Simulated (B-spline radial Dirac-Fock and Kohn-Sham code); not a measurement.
**Radiative decay of the L1 hole in Th²⁺**

System: Th²⁺, [Rn] 5f1 6d1.

These are calculated numbers from a radial atomic solver; the model is one-electron (LDA, Dirac) transition rates at Dirac-Fock energies.

```
 line  multipole  energy (eV)  rate (s⁻¹)  share (%)
L1-L2         E1        784.9    4.25e+11     0.0128
L1-L3         E1       4177.6    1.63e+14       4.88
  Lβ4         E1      15640.3    1.15e+15       34.5
  Lβ3         E1      16424.4    1.06e+15       31.8
L1-M4         E2      16985.0    5.10e+13       1.53
L1-M5         E2      17143.7    7.60e+13       2.28
  Lγ2         E1      19300.5    3.08e+14       9.22
  Lγ3         E1      19504.3    3.21e+14       9.62
L1-N4         E2      19759.1    8.30e+12      0.249
L1-N5         E2      19796.8    1.33e+13      0.399
L1-O2         E1      20242.1    7.32e+13       2.19
  Lγ4         E1      20288.2    7.73e+13       2.32
L1-O4         E2      20382.8    1.45e+12     0.0436
L1-O5         E2      20389.6    2.35e+12     0.0706
L1-P2         E1      20450.8    1.33e+13      0.398
L1-P3         E1      20458.7    1.35e+13      0.404
```

The listed lines hold 100.0 % of the radiative rate. The radiative width is 2.20 eV in the length form and 2.21 eV in the velocity form; the two differ because the transition energies are not eigenvalue differences of the potential that gave the orbitals.
